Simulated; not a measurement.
The berkelium ion Bk29+, 68 electrons, occupied as [Xe] 4f14. Calculated with a radial shooting solver on a logarithmic mesh with Libxc functionals: Dirac Kohn-Sham, revPBE, spin-unpolarised, spherical densities, point nucleus.

Spin-orbit splittings of the eigenvalues, e(l+1/2) - e(l-1/2), with zeta = 2 splitting/(2l+1) and mean radii in bohr:

shell,occ.,splitting (eV),zeta (eV),<r> j=l-1/2,<r> j=l+1/2
2p,6,5003,3336,0.04175,0.05269
3p,6,1172,781.3,0.1269,0.1464
3d,10,230.3,92.12,0.1258,0.1315
4p,6,318.3,212.2,0.2890,0.3258
4d,10,57.99,23.20,0.3193,0.3298
4f,14,16.13,4.609,0.3113,0.3162
5p,6,96.84,64.56,0.5800,0.6369
5d,0,17.38,6.952,0.6632,0.6783

Run time: the calculation behind this needed 0.22 s on one thread (processor not recorded).
